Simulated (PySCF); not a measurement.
Computed vibrations of [ThON]−

[ThON]− (singlet). PySCF 2.14.0, RKS PBE0, Th Stuttgart RSC 1997 with ECP60, O def2-SVP, N def2-SVP; non-relativistic Hamiltonian with scalar-relativistic core potentials where named; density fitting; no spin-orbit coupling. Central differences of gradients.

```xyz
3

Th    0.0000    0.0000   -0.0218
O     0.0000    0.0000    1.9663
N     0.0000    0.0000   -1.8848
```

Run from Python with OMP_NUM_THREADS=2. Where DIIS fails, smearing, a level shift and second-order steps follow.
It took 46 s on 2 threads of Intel(R) Xeon(R) Platinum 8259CL CPU @ 2.50GHz (Skylake/Cascade Lake), on a shared host.

Q: What are the harmonic wavenumbers and infrared intensities?

A: Modes are labelled in C∞v; negative numbers are unstable modes, those under 60 cm⁻¹ near the noise; a finer grid moves soft modes by up to 10 cm⁻¹.
```tsv
cm⁻¹	km/mol	symmetry
-122	–	π
-122	–	π
649	364.9	σ+
868	268.5	σ+
```

Q: Is this a minimum?

A: No: 2 unstable; the lowest moves the atoms so:
```
Th  -0.09  0.00  0.00
O    0.63  0.02  0.00
N    0.77  0.02  0.00
```
